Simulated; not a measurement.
Isolated molecules relaxed with PBE0-D4/def2-TZVP; ΔE leaves out vibrations. CBS: MP2 limit from def2 TZ/QZ plus the TZ coupled-cluster correction, frozen cores. This one scheme is used for every species. DFT in def2-TZVPP. B3LYP here is the variant with VWN-RPA as its local correlation; programs differ in this. Elements past krypton have def2 core potentials. For Te outer-core shells are correlated without core-valence functions, which leaves a few kJ/mol of doubt a bond. Each species was taken in one conformer, which may not be the lowest.

`OC[SiH2][TeH]` + `O=CO` → `O=CO[SiH2]CO` + H₂Te  (ligand exchange at the Si–Te bond)

```
             level  ΔE (kJ/mol)  difference from CCSD(T)/CBS
            PBE-D4         -7.4                         17.8
         r2SCAN-D4        -21.4                          3.8
           PBE0-D4        -12.4                         12.8
          B3LYP-D4        -27.7                         -2.5
           ωB97X-V        -29.8                         -4.6
           ωB97M-V        -29.8                         -4.6
            B2PLYP        -30.1                         -4.9
               PBE         -8.0                         17.2
            r2SCAN        -21.3                          3.9
              PBE0        -13.1                         12.1
             B3LYP        -29.1                         -3.9
     HF/def2-TZVPP        -46.0                        -20.8
    MP2/def2-TZVPP        -25.0                          0.2
SCS-MP2/def2-TZVPP        -32.2                         -7.0
   CCSD/def2-TZVPP        -34.5                         -9.3
CCSD(T)/def2-TZVPP        -31.5                         -6.3
     HF/def2-QZVPP        -47.3                        -22.1
    MP2/def2-QZVPP        -21.8                          3.4
SCS-MP2/def2-QZVPP        -29.2                         -4.0
      HF/CBS(def2)        -47.5                        -22.3
     MP2/CBS(def2)        -18.7                          6.5
    CCSD/CBS(def2)        -28.2                         -3.0
       CCSD(T)/CBS        -25.2                            0
```

Largest T1 diagnostic among the species: 0.016.

In def2-TZVPP, CCSD(T) changes the Hartree–Fock value by +14.5 kJ/mol (the triples alone add +3.0 kJ/mol) and MP2 changes it by +21.0 kJ/mol. From PBE to PBE0 (25 % exact exchange), in def2-TZVPP and without D4, ΔE moves by −5.1 kJ/mol.

CCSD(T)/CBS has its own doubt, a few kJ/mol and more with outer-core shells, so smaller differences from it don't rank the levels.

Wall times of runs on species here (3 to 12 atoms): PBE-D4/def2-TZVPP single point (4 runs), 0.3 to 2.8 s each on 2 to 4 threads; PBE0-D4/def2-TZVPP single point (4 runs), 0.25 to 3.3 s each on 2 to 4 threads; r2SCAN-D4/def2-TZVPP single point (4 runs), 0.6 to 5 s each on 2 to 4 threads; MP2/def2-QZVPP single point (2 runs), 20 to 27 s each on 4 threads; PBE0-D4/def2-TZVP vibrational analysis (2 runs), 1.5 to 51 s each on 2 threads; CCSD(T)/def2-QZVPP single point (2 runs), 3 s to 8 min each on 2 threads. They ran on various AMD EPYC and Arm Neoverse processors (where recorded). Some hosts were shared, and the program was a development build.
